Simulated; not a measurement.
Basis-set extrapolation for `COC(C)(C)OC` (PBE0-D4/def2-TZVP geometry, frozen core). Multiplicity 1, RHF reference.

```
                      def2-TZVPP   def2-QZVPP
                 HF  -346.171925  -346.188194
    MP2 correlation    -1.352930    -1.446226
CCSD(T) correlation    -1.465884      not run
```

Energies in hartree. Use E(X) = E(∞) + A·exp(−7.88·√X) for Hartree–Fock and E(X) = E(∞) + B·X^(−2.97) for correlation, with X = 3 and 4, and add CCSD(T) minus MP2 of the smaller set to the MP2 limit.

Question: What is the CCSD(T) energy at the basis-set limit?

Answer: HF limit: -346.188194 + (-0.016269) × 0.13774 = -346.19043. MP2 limit: -1.446226 + (-0.093296) × 0.74074 = -1.51533. Higher-order term: -1.465884 − (-1.352930) = -0.11295. Total: -347.81871 hartree, 113.5 kcal/mol below CCSD(T)/def2-TZVPP.

Wall times of runs on this molecule (19 atoms): PBE0-D4/def2-TZVPP single point, 5.5 s; CCSD(T)/def2-TZVPP single point, 30 s. They ran on one NVIDIA H100 GPU, with 2 threads of AMD EPYC 7R13. The hosts and some GPUs were shared, and the program was a development build.
